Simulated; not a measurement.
All-electron atom: No XXII in [Hg] 5f1. All-electron calculation, non-relativistic Kohn-Sham, TPSS, spin-polarised, spherical densities, point nucleus; open shells are filled with parallel spins first (spin-orbit coupling, left out, can overturn this in heavy ions); meta-GGA in the generalised Kohn-Sham scheme; relativity is left out, which matters for an element this heavy. Program: a radial shooting solver on a logarithmic mesh with Libxc functionals.

Radial electron density D(r) = 4 pi r^2 rho(r):

| r (bohr) | D(r) (e/bohr) | spin D(r) |
|---|---|---|
| 0.001319 | 12.84 | -0.00000578 |
| 0.001745 | 20.62 | -0.00000941 |
| 0.002309 | 32.18 | -0.0000151 |
| 0.003055 | 48.41 | -0.0000240 |
| 0.004042 | 69.38 | -0.0000380 |
| 0.005348 | 93.37 | -0.0000613 |
| 0.007075 | 115.9 | -0.000104 |
| 0.009362 | 130.5 | -0.000188 |
| 0.01239 | 132.3 | -0.000358 |
| 0.01639 | 125.8 | -0.000673 |
| 0.02169 | 127.1 | -0.00114 |
| 0.02869 | 151.2 | -0.00155 |
| 0.03796 | 184.9 | -0.00105 |
| 0.05023 | 191.8 | 0.00314 |
| 0.06646 | 172.0 | 0.0216 |
| 0.08794 | 176.4 | 0.0877 |
| 0.1164 | 191.7 | 0.259 |
| 0.154 | 154.9 | 0.520 |
| 0.2037 | 133.6 | 0.607 |
| 0.2695 | 148.0 | 0.261 |
| 0.3566 | 95.49 | 0.00132 |
| 0.4718 | 50.86 | 0.731 |
| 0.6243 | 47.30 | 1.75 |
| 0.826 | 24.68 | 1.46 |
| 1.093 | 7.319 | 0.489 |
| 1.446 | 1.605 | 0.0541 |
| 1.913 | 0.1241 | 0.00108 |
| 2.532 | 0.001644 | -0.00000763 |

D(r) has 5 maxima, at r = 0.0112, 0.0456, 0.113, 0.259, 0.554 bohr, and minima at 0.0186, 0.0743, 0.193, 0.519 bohr, inside which lie 1.89, 11.45, 31.12, 63.03 electrons.

Run time: the run behind this took 0.29 s of wall time on one thread (processor not recorded).
